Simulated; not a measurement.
CH$_{8}$O$_{2}$Si$_{2}$ (`CO[SiH2]O[SiH3]`). Total charge 0; spin multiplicity 1.

| atom | x (Å) | y (Å) | z (Å) |
| --- | --- | --- | --- |
| C1 | 1.244 | -1.776 | 0.257 |
| O2 | 0.066 | -1.499 | -0.466 |
| Si3 | -0.179 | -0.129 | -1.318 |
| O4 | -0.281 | 1.185 | -0.356 |
| Si5 | -1.081 | 1.850 | 0.908 |
| H6 | 1.273 | -2.846 | 0.471 |
| H7 | 2.141 | -1.511 | -0.314 |
| H8 | 1.260 | -1.230 | 1.206 |
| H9 | -1.455 | -0.335 | -2.037 |
| H10 | 0.966 | 0.118 | -2.229 |
| H11 | -0.828 | 3.311 | 0.903 |
| H12 | -2.541 | 1.596 | 0.792 |
| H13 | -0.587 | 1.267 | 2.183 |

(1) List the harmonic frequencies (cm⁻¹, unscaled) at PBE0-D4/def2-TZVP. (Best estimate.)

(2) Is this a minimum?

(3) Give the ideal-gas thermochemistry at 298.15 K and 1 bar (rigid rotor, harmonic oscillator; point group C1, symmetry number 1).

(4) Rotational constants (cm⁻¹)?

Answers

(1) The calculation gave: 31, 48, 80, 86, 101, 208, 352, 602, 687, 731, 736, 771, 790, 921, 953, 957, 960, 995, 1119, 1153, 1184, 1220, 1483, 1493, 1501, 2223, 2224, 2230, 2243, 2260, 3018, 3083, 3124.

(2) Yes, all 33 modes are real.

(3) Zero-point energy 236.7 kJ/mol; H(298) − E = 261.9 kJ/mol; entropy 397.5 J/(mol·K), of which translation 167.3, rotation 115.3, vibration 114.9; G(298) − E = 143.4 kJ/mol. Modes under 100 cm⁻¹ are hindered rotations or soft bends, so the harmonic entropy is rough.

(4) 0.1923, 0.05569, 0.04709.

Wall times of runs on this molecule (13 atoms): PBE0-D4/def2-TZVP relaxation, 2.4 min; PBE0-D4/def2-TZVP vibrational analysis, 3.3 min. They ran on 4 threads of Arm Neoverse V1. The hosts were shared with other jobs. The program was a development build.
